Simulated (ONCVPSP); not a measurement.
# Building the ONCV potential for nickel (PBEsol, scalar-relativistic).

ONCVPSP 4.0.1 input, shortened (lines: element, Z, core and valence counts, functional; n l f; lmax; l rc ep ncon nbas qcut; lloc lpopt rc5 dvloc0; l nproj debl; icmod fcfact rcfact), PBEsol, scalar-relativistic:

```
  Ni 28.00    5    2  -116133      upf
    1    0    2.00
    2    0    2.00
    2    1    6.00
    3    0    2.00
    3    1    6.00
    3    2    8.00
    4    0    2.00
    2
    0    1.60    0.00    4    7    5.20
    1    1.25    0.35    3    7    5.40
    2    1.55    0.00    4    9   10.70
    4    5    0.80    4.00
    0    1    2.30
    1    3    0.30
    2    2    1.60
    2    0.20    0.80
```

All-electron outer shells of the reference configuration (PBEsol, scalar-relativistic, ld1.x):

```csv
shell,level (eV),outermost node (bohr),outermost maximum (bohr)
3p,-71.25,0.27,0.65
3d,-8.90,–,0.63
4s,-5.66,0.92,2.24
```

(1) Does this generation succeed?

Results:

(1) No. ONCVPSP 4.0.1 stopped with "optimize: ERROR ps0norm > uunorm, code will stop": the continuity conditions at rc already need more norm inside rc than the all-electron wave has, so norm conservation cannot be met. It happened in the s channel.

The ONCVPSP run behind this lasted 0.23 s of wall time on one thread (processor not recorded).
